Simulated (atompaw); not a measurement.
Scattering properties, PAW (atompaw) potential for hydrogen (H)

hydrogen (H), PAW, made with atompaw 4.2.0.5 (PBE, scalar-relativistic). Core none, reference 1s1. Waves: 1s (bound): rc 0.85 bohr; 1s channel at 0.4 Ry: rc 0.85 bohr; 2p channel at 0.15 Ry: rc 0.85 bohr; 2p channel at 1.6 Ry: rc 0.85 bohr. Local part: troulliermartins scheme with l = 2 at 1 Ry, radius 0.70 bohr. Core correction: none. Augmentation charge: besselshape compensation charge, radius 0.85 bohr; PAW radius 0.85 bohr; waves and projectors: custom rrkj vanderbiltortho.

The phase is arctan(r·u′/u) with u = r·R(r), unwrapped; energies in Ry, scanned from -2 to 5 Ry. A pole is an energy at which the radial function vanishes at the test radius. The pseudo phase is shifted by a multiple of π to meet the all-electron one at the reference energy, and phase errors are pseudo minus all-electron; the curves can meet again beyond the range given. Levels narrower than the energy grid can be missing from the lists of poles.

Question: For each channel, where are the poles, and over which energies does the pseudopotential scatter like the atom?

Answer:

| channel | radius (bohr) | reference energy (Ry) | poles, all-electron | poles, pseudo | unbroken range about the reference energy with phases within 0.05 rad | phase error 1 Ry above the reference energy (rad) |
| --- | --- | --- | --- | --- | --- | --- |
| s | 0.85 | -0.48 | none | none | the whole range | -0.000 |
| p | 0.85 | 0.15 | none | none | the whole range | +0.000 |

Phases in the s channel:

```tsv
E (Ry)	all-electron	pseudo
-2.00	0.603	0.603
-1.76	0.550	0.550
-1.52	0.492	0.492
-1.28	0.428	0.428
-1.04	0.356	0.356
-0.80	0.278	0.278
-0.56	0.193	0.193
-0.32	0.101	0.101
-0.08	0.003	0.003
0.16	-0.099	-0.099
0.40	-0.204	-0.204
0.64	-0.310	-0.310
0.88	-0.414	-0.414
1.12	-0.514	-0.514
1.36	-0.609	-0.609
1.60	-0.697	-0.697
1.84	-0.778	-0.778
2.08	-0.853	-0.853
2.32	-0.921	-0.920
2.56	-0.982	-0.982
2.80	-1.037	-1.037
3.04	-1.087	-1.087
3.28	-1.133	-1.133
3.52	-1.174	-1.174
3.76	-1.211	-1.211
4.00	-1.246	-1.246
4.24	-1.277	-1.277
4.48	-1.306	-1.305
4.72	-1.332	-1.332
4.96	-1.356	-1.356
```

Cost: the atompaw run behind this took 0.2 s (wall time) on one thread (processor not recorded).
